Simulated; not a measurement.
Reactions of BGeH7Si, SMILES `[BH2][GeH2][SiH3]`.

Gas-phase electronic energies from the program, PBE0-D4/def2-TZVP geometries. CCSD(T)/CBS is the MP2 limit (def2-TZVPP, def2-QZVPP) plus CCSD(T) − MP2 in def2-TZVPP, frozen cores. This one scheme is used for every species. DFT in def2-TZVPP. B3LYP here is the variant with VWN-RPA as its local correlation; programs differ in this. def2 core potentials past Kr. For Br, Ge, I outer-core shells are correlated without core-valence functions, which leaves a few kJ/mol of doubt a bond. Scalar relativity is left out up to krypton. Each species was taken in one conformer, which may not be the lowest.

| reaction | PBE0-D4 (kJ/mol) | r2SCAN-D4 (kJ/mol) | HF/CBS(def2) (kJ/mol) | B3LYP-D4 (kJ/mol) | CCSD(T)/CBS(def2) (kJ/mol) |
| --- | --- | --- | --- | --- | --- |
| `[BH2][GeH2][SiH3]` + `CCNC(C)(C)C` → `BN(CC)C(C)(C)C` + `[SiH3][GeH3]` | -155 | -158 | -143 | -160 | -157 |
| `[BH2][GeH2][SiH3]` + CH₃SH → `C[S][GeH2][SiH3]` + BH₃ | -41 | -41 | -52 | -47 | -44 |
| `[BH2][GeH2][SiH3]` + `CCCS` → `C[CH2][GeH2][SiH3]` + `BCS` | -19 | -19 | -22 | -22 | -19 |
| `[BH2][GeH2][SiH3]` + `NCCN` → `BNCCN` + `[SiH3][GeH3]` | -169 | -171 | -170 | -174 | -166 |
| `[BH2][GeH2][SiH3]` + `O[SiH2]CBr` → `B[SiH2]CBr` + `[OH][GeH2][SiH3]` | 95 | 99 | 94 | 96 | 103 |
| `[BH2][GeH2][SiH3]` + HI → `BI` + `[SiH3][GeH3]` | -78 | -79 | -85 | -78 | -79 |
| `[BH2][GeH2][SiH3]` + `N[SiH2][SiH2]F` → `[BH2][GeH2][F]` + `N[SiH2][SiH2][SiH3]` | 74 | 78 | 78 | 79 | 84 |
| `[BH2][GeH2][SiH3]` + `O=CC[SiH2]O` → `O=[CH][GeH2][SiH3]` + `BC[SiH2]O` | 3 | 1 | -2 | -2 | 2 |
| `[BH2][GeH2][SiH3]` + `BN` → `BNB` + `[SiH3][GeH3]` | -104 | -105 | -126 | -110 | -106 |

Largest T1 diagnostic: 0.015, for `O=[CH][GeH2][SiH3]`.

Wall times of runs on species here (2 to 24 atoms): PBE0-D4/def2-TZVPP single point (25 runs), 0.35 to 4.5 s each on 2 to 4 threads, plus one NVIDIA H100 GPU for 3 of the runs; PBE0-D4/def2-TZVP vibrational analysis (15 runs), 3.5 s to 3 min each on 2 to 4 threads. They ran on various AMD EPYC, Arm Neoverse and Intel Xeon processors (where recorded). Some hosts and some GPUs were shared, so the times are rough. The program was a development build.
